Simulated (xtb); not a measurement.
H$_{3}$Si$_{2}$, charge +1, singlet, from a rough starting geometry (a state made from the parent by changing its charge); xtb 6.7.1 with GFN2-xTB.

Here is a job for xtb.
```
$ xtb mol.xyz --gfn 2 --chrg 1 --opt vtight --json

# file mol.xyz
5

Si     2.19961082    -0.01497384    -0.03172855
Si    -0.23671464    -0.01592136    -0.04339663
H     -0.62160543     1.40911598    -0.20799753
H     -0.64295725    -0.41357158     1.32120831
H     -0.71485121    -0.93587152    -1.06988625
```

Write the output that xtb gives for this input, abridged.


```
   ID    Z sym.   atoms
    1   14 Si     1, 2
    2    1 H      3-5

           -------------------------------------------------
          |                Calculation Setup                |
           -------------------------------------------------

           -------------------------------------------------
          |                 G F N 2 - x T B                 |
           -------------------------------------------------

          ...................................................
          :                      SETUP                      :
          :.................................................:
          :  # basis functions                  23          :
          :  # atomic orbitals                  21          :
          :  # shells                            9          :
          :  # electrons                        10          :
          :  max. iterations                   250          :
          :  Hamiltonian                  GFN2-xTB          :
          :  restarted?                      false          :
          :  GBSA solvation                  false          :
          :  PC potential                    false          :
          :  electronic temp.          300.0000000     K    :
          :  accuracy                    1.0000000          :
          :  -> integral cutoff          0.2500000E+02      :
          :  -> integral neglect         0.1000000E-07      :
          :  -> SCF convergence          0.1000000E-05 Eh   :
          :  -> wf. convergence          0.1000000E-03 e    :
          :  Broyden damping             0.4000000          :
          :  net charge                          1          :
          :  unpaired electrons                  0          :
          ...................................................

 iter      E             dE          RMSdq      gap      omega  full diag
   1     -4.4858055 -0.448581E+01  0.186E+01    1.03       0.0  T
   2     -4.5166455 -0.308400E-01  0.132E+01    1.05       1.0  T
   3     -4.4802694  0.363762E-01  0.460E+00    1.09       1.0  T
   4     -4.4339780  0.462914E-01  0.962E+00    2.05       1.0  T
   5     -4.5146469 -0.806689E-01  0.197E+00    1.60       1.0  T
   6     -4.5213377 -0.669085E-02  0.707E-01    1.50       1.0  T
   7     -4.5226661 -0.132839E-02  0.258E-01    1.46       1.0  T
   8     -4.5229860 -0.319908E-03  0.179E-01    1.43       1.0  T
   9     -4.5229858  0.243452E-06  0.313E-02    1.44       1.4  T
[...]
         :: total energy              -4.494700019017 Eh    ::
 * total energy  :    -4.4947000 Eh     change       -0.5725198E-11 Eh
 * total energy  :    -4.4952340 Eh     change       -0.5339665E-03 Eh
 * total energy  :    -4.4952876 Eh     change       -0.5358708E-04 Eh
 * total energy  :    -4.4953014 Eh     change       -0.1384113E-04 Eh
 * total energy  :    -4.4953060 Eh     change       -0.4576764E-05 Eh
 * total energy  :    -4.4953060 Eh     change       -0.5701528E-09 Eh
   *** GEOMETRY OPTIMIZATION CONVERGED AFTER 6 ITERATIONS ***
         :: total energy              -4.495305991113 Eh    ::
[...]
       ...                                ...                  ...
        21                          0.4876855              13.2706
      -------------------------------------------------------------
                  HL-Gap            0.0528694 Eh            1.4387 eV
             Fermi-level           -0.5412857 Eh          -14.7291 eV

     #   Z          covCN         q      C6AA      α(0)
     1  14 Si       0.893     0.577   213.286    31.736
     2  14 Si       3.644     0.442    99.020    19.082
     3   1 H        0.917    -0.006     3.170     2.785
     4   1 H        0.917    -0.006     3.170     2.785
     5   1 H        0.917    -0.006     3.170     2.785

 Mol. C6AA /au·bohr⁶  :        882.978917
 Mol. C8AA /au·bohr⁸  :      50799.408801
 Mol. α(0) /au        :         59.171823

Wiberg/Mayer (AO) data.
largest (>0.10) Wiberg bond orders for each atom

 ---------------------------------------------------------------------------
     #   Z sym  total        # sym  WBO       # sym  WBO       # sym  WBO
 ---------------------------------------------------------------------------
     1  14 Si   1.230 --     2 Si   1.014
     2  14 Si   3.590 --     1 Si   1.014     3 H    0.859     4 H    0.859
                             5 H    0.859
     3   1 H    1.000 --     2 Si   0.859
     4   1 H    1.000 --     2 Si   0.859
     5   1 H    1.000 --     2 Si   0.859
 ---------------------------------------------------------------------------

Topologies differ in total number of bonds
Writing topology from bond orders to xtbtopo.mol

molecular dipole:
                 x           y           z       tot (Debye)
 q only:        2.203      -0.029      -0.051
   full:        2.043      -0.026      -0.048       5.195
molecular quadrupole (traceless):
                xx          xy          yy          xz          yz          zz
 q only:        9.936      -0.233      -4.969      -0.301       0.005      -4.967
  q+dip:        8.667      -0.201      -4.335      -0.265       0.004      -4.332
   full:        4.736      -0.095      -2.369      -0.161       0.002      -2.367

optimized geometry written to: xtbopt.xyz

           -------------------------------------------------
          | TOTAL ENERGY               -4.495305991113 Eh   |
          | GRADIENT NORM               0.000053352840 Eh/α |
          | HOMO-LUMO GAP               1.438650691646 eV   |
           -------------------------------------------------

normal termination of xtb
```
